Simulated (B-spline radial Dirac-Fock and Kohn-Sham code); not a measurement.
## M4 emission of No

System: atomic nobelium in the configuration [Rn] 5f14 7s2.

The run's input, task.json:

```json
{"items": [{
  "Z": 102,
  "q": 0,
  "cfg": [[1, 0, 2], [2, 0, 2], [2, 1, 6], [3, 0, 2], [3, 1, 6], [3, 2, 10], [4, 0, 2], [4, 1, 6], [4, 2, 10], [4, 3, 14], [5, 0, 2], [5, 1, 6], [5, 2, 10], [5, 3, 14], [6, 0, 2], [6, 1, 6], [7, 0, 2]],
  "A": 259,
  "rrms": 5.8989,
  "do": ["binding", "quiet", "decay"],
  "holes": ["K", "L1", "L2", "L3", "M1", "M2", "M3", "M4", "M5", "N1", "N2", "N3", "N4", "N5", "N6", "N7"]
}]}
```

Run with: `python xray_run.py task.json out`

Model: independent-particle rates on relativistic LDA orbitals of the hole state (multipoles up to L = 3, Coulomb Auger matrix elements, transition energies from Dirac-Fock). Program: a B-spline atomic structure program.

| line | multipole | energy (eV) | rate (s⁻¹) | share (%) |
| --- | --- | --- | --- | --- |
| M4-N2 | E1 | 3135.5 | 2.17e+13 | 3.91 |
| M4-N3 | E1 | 3557.0 | 1.62e+12 | 0.291 |
| M4-N6 | E1 | 4384.9 | 4.71e+14 | 84.7 |
| M4-O2 | E1 | 4624.8 | 5.41e+12 | 0.973 |
| M4-O3 | E1 | 4733.5 | 4.07e+11 | 0.0732 |
| M4-P2 | E1 | 4990.6 | 8.92e+11 | 0.160 |
| M4-O6 | E1 | 5024.2 | 5.48e+13 | 9.85 |

The listed lines hold 100.0 % of the radiative rate. The radiative width is 0.366 eV in the length form and 0.369 eV in the velocity form; the two differ because the transition energies are not eigenvalue differences of the potential that gave the orbitals.

Values without a named source are computed, but for edge energies of neutral atoms, which are taken from tables.
